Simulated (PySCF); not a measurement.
These 5 structures share the formula C5H12GaN. Method: PBE0-D3(BJ)/def2-SVP geometry optimisation, gas phase (PySCF 2.14.0). Energies are electronic, without zero-point or thermal terms, for one conformer each. No frequencies were run at this level. Point groups hold within 0.08 Å.

Question: Order them by energy at this level, lowest first, and give relative energies in kcal/mol.
A. `[CH3:1][C:2]#[N+:3][GaH2-:4][CH2:5][CH2:6][CH3:7]` with N3–Ga4–C5–C6 -61°, Ga4–C5–C6–C7 180°
B. `[CH3:1][NH:2][Ga:3]1[CH2:4][CH2:5][CH2:6][CH2:7]1` with C1–N2–Ga3–C4 -2°, N2–Ga3–C4–C5 168°, Ga3–C4–C5–C6 36°, C4–C5–C6–C7 -53°, C5–C6–C7–Ga3 37°
C. Ga(NCMe)Me3, `CC#[N]->[Ga]([CH3])([CH3])[CH3]`
D. Ga(CNMe)Me3 (`C[N+]#[C-]->[Ga]([CH3])([CH3])[CH3]`)
E. `[CH3:1][C:2]#[N+:3][GaH2-:4][CH:5]([CH3:6])[CH3:7]` with N3–Ga4–C5–C6 -63°

Answer: B (0.0), C (12.7), A (24.3), E (25.4), D (33.0).

Neighbours under 2.5 kcal/mol apart (CC#[N+][GaH2-][CH2]CC and CC#[N+][GaH2-][CH](C)C) can change places with a better method, another conformer or zero-point energy.

```json
{"SMILES": "C[NH][Ga]1[CH2]CC[CH2]1", "E (Eh)": "-2176.39876", "E rel (kcal/mol)": "0.0", "dipole (D)": "1.06", "point group": "C1", "A, B, C (MHz)": "4587, 1194, 987.7"}
{"SMILES": "CC#[N]->[Ga]([CH3])([CH3])[CH3]", "E (Eh)": "-2176.37846", "E rel (kcal/mol)": "12.7", "dipole (D)": "7.05", "point group": "near C3v", "A, B, C (MHz)": "2538, 908.7, 906.9"}
{"SMILES": "CC#[N+][GaH2-][CH2]CC", "E (Eh)": "-2176.36007", "E rel (kcal/mol)": "24.3", "dipole (D)": "7.29", "point group": "C1", "A, B, C (MHz)": "1696, 989.9, 653.0"}
{"SMILES": "CC#[N+][GaH2-][CH](C)C", "E (Eh)": "-2176.35832", "E rel (kcal/mol)": "25.4", "dipole (D)": "7.10", "point group": "Cs", "A, B, C (MHz)": "2113, 1033, 831.0"}
{"SMILES": "C[N+]#[C-]->[Ga]([CH3])([CH3])[CH3]", "E (Eh)": "-2176.34622", "E rel (kcal/mol)": "33.0", "dipole (D)": "7.10", "point group": "near C3v", "A, B, C (MHz)": "2546, 896.9, 895.8"}
```

Run times: 5 timed runs behind this (PBE0-D3(BJ)/def2-SVP geometry optimisation; inputs of 19 atoms) took 1.9 to 5.3 min of wall time each (median 2.4 min), on one thread of various Arm Neoverse and Intel Xeon processors. The hosts were shared with other jobs.
